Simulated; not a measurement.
A set of 12 reactions (ligand exchange), with CCSD(T)/CBS values in kJ/mol:

```json
{"reaction": "`[OH][GeH2][Br]` + `C[SiH](O)O` → `C[SiH](O)[O][GeH2][OH]` + HBr", "ΔE": "26.1"}
{"reaction": "`[NH2][Al]([OH])[SiH3]` + `SS` → `[SiH3]SS` + `[NH2][AlH][OH]`", "ΔE": "-49.0"}
{"reaction": "`[F][Sc]([Cl])[O][SiH3]` + `[SiH3]C1=CN1` → `[SiH3]C1=CN1[SiH3]` + `[OH][Sc]([F])[Cl]`", "ΔE": "85.2"}
{"reaction": "`C[CH2][Ga]([F])[F]` + H₂S → `[F][Ga]([F])[SH]` + `CC`", "ΔE": "-83.0"}
{"reaction": "`C[SiH2]OC(F)F` + `N=CF` → `C[SiH2]/N=C/F` + `OC(F)F`", "ΔE": "32.1"}
{"reaction": "`[CH3][Al]([CH3])[OH]` + `OBCl` → `[CH3][Al]([CH3])[O]BCl` + H₂O", "ΔE": "-23.9"}
{"reaction": "`[SiH3]C[Se][SiH3]` + `[OH][Cd][Br]` → `[SiH3][O][Cd][Br]` + `C[Se][SiH3]`", "ΔE": "-108.4"}
{"reaction": "`B[S][AlH2]` + `N=C(F)S` → `B/N=C(/F)S` + `[AlH2][SH]`", "ΔE": "-28.8"}
{"reaction": "`FCS[SiH2]Cl` + `[NH2][GeH3]` → `Cl[SiH2][NH][GeH3]` + `FCS`", "ΔE": "-18.8"}
{"reaction": "`C[O][GeH]` + `O[SiH3]` → `[SiH3][O][GeH]` + CH₃OH", "ΔE": "-1.5"}
{"reaction": "`BN[SiH]1CN1` + `O[CH2][GeH3]` → `BO[CH2][GeH3]` + `N[SiH]1CN1`", "ΔE": "-13.3"}
{"reaction": "`[NH2][GaH][SiH2][SiH3]` + `CBO` → `CBO[SiH2][SiH3]` + `[NH2][GaH2]`", "ΔE": "-40.9"}
```

Computed with an electronic-structure code on PBE0-D4/def2-TZVP structures; ΔE is electronic, products minus reactants. CBS: MP2 limit from def2 TZ/QZ plus the TZ coupled-cluster correction, frozen cores. This one scheme is used for every species. Double bonds are as drawn, so ΔE can hold a change between cis and trans. DFT in def2-TZVPP. B3LYP here is the variant with VWN-RPA as its local correlation; programs differ in this. def2 core potentials past Kr. For Br, Cd, Ga, Ge, Sc, Se outer-core shells are correlated without core-valence functions, which leaves a few kJ/mol of doubt a bond. Scalar relativity is left out up to krypton. Each species was taken in one conformer, which may not be the lowest. Close contacts that the SMILES don't draw, and that count in the energies: Cl···Al 2.55 Å in `[CH3][Al]([CH3])[O]BCl`.

Problem. Give the mean, mean absolute and largest difference (level minus CCSD(T)/CBS, kJ/mol) for: PBE-D4, r2SCAN-D4, B3LYP-D4, ωB97X-V, ωB97M-V, r2SCAN, PBE0, B3LYP, HF/def2-TZVPP, MP2/def2-TZVPP, CCSD(T)/def2-TZVPP, MP2/def2-QZVPP, HF/CBS(def2), CCSD/CBS(def2). (An estimate is asked.)

Solution. The program gave:
```json
{"level": "PBE-D4", "mean": "3.5", "mean absolute": "9.5", "largest": "19.4"}
{"level": "r2SCAN-D4", "mean": "-0.3", "mean absolute": "4.3", "largest": "-9.2"}
{"level": "B3LYP-D4", "mean": "-1.9", "mean absolute": "4.0", "largest": "-15.4"}
{"level": "ωB97X-V", "mean": "-0.9", "mean absolute": "2.6", "largest": "6.2"}
{"level": "ωB97M-V", "mean": "-1.6", "mean absolute": "2.7", "largest": "-6.9"}
{"level": "r2SCAN", "mean": "0.1", "mean absolute": "4.8", "largest": "-9.4"}
{"level": "PBE0", "mean": "3.0", "mean absolute": "7.5", "largest": "14.5"}
{"level": "B3LYP", "mean": "0.0", "mean absolute": "6.5", "largest": "19.9"}
{"level": "HF/def2-TZVPP", "mean": "-5.0", "mean absolute": "13.5", "largest": "-35.5"}
{"level": "MP2/def2-TZVPP", "mean": "-2.7", "mean absolute": "3.2", "largest": "-8.7"}
{"level": "CCSD(T)/def2-TZVPP", "mean": "-0.9", "mean absolute": "2.2", "largest": "-5.0"}
{"level": "MP2/def2-QZVPP", "mean": "-2.3", "mean absolute": "2.7", "largest": "-10.9"}
{"level": "HF/CBS(def2)", "mean": "-5.6", "mean absolute": "14.2", "largest": "-36.1"}
{"level": "CCSD/CBS(def2)", "mean": "-0.2", "mean absolute": "2.1", "largest": "-4.3"}
```

The largest T1 diagnostic in the set is 0.016, for `C[O][GeH]` (customary mark 0.02).

CCSD(T)/CBS is a level of theory with its own doubt, and the functionals carry their triple-zeta basis error, so these figures describe this set and don't rank the functionals.

Wall times of runs on species here (2 to 14 atoms): PBE-D4/def2-TZVPP single point (48 runs), 0.2 to 5.5 s each on 2 to 4 threads, plus one NVIDIA H100 GPU for 2 of the runs; B3LYP-D4/def2-TZVPP single point (48 runs), 0.25 to 10 s each on 2 to 4 threads, plus one NVIDIA H100 GPU for 2 of the runs; B97M-V/def2-TZVPP single point (39 runs), 0.55 to 22 s each on 2 to 4 threads; MP2/def2-QZVPP single point (37 runs), 3.3 to 51 s each on 2 to 4 threads, plus one NVIDIA H100 GPU for 3 of the runs; CCSD(T)/def2-TZVPP single point (48 runs), 0.3 s to 18 min each on 2 to 4 threads, plus one NVIDIA H100 GPU for 3 of the runs; PBE0-D4/def2-TZVP vibrational analysis (39 runs), 0.8 s to 4.7 min each on 2 to 4 threads, plus one NVIDIA H100 GPU for one of the runs. They ran on various AMD EPYC, Arm Neoverse and Intel Xeon processors (where recorded). Some hosts and some GPUs were shared, so the times are rough. The program was a development build.
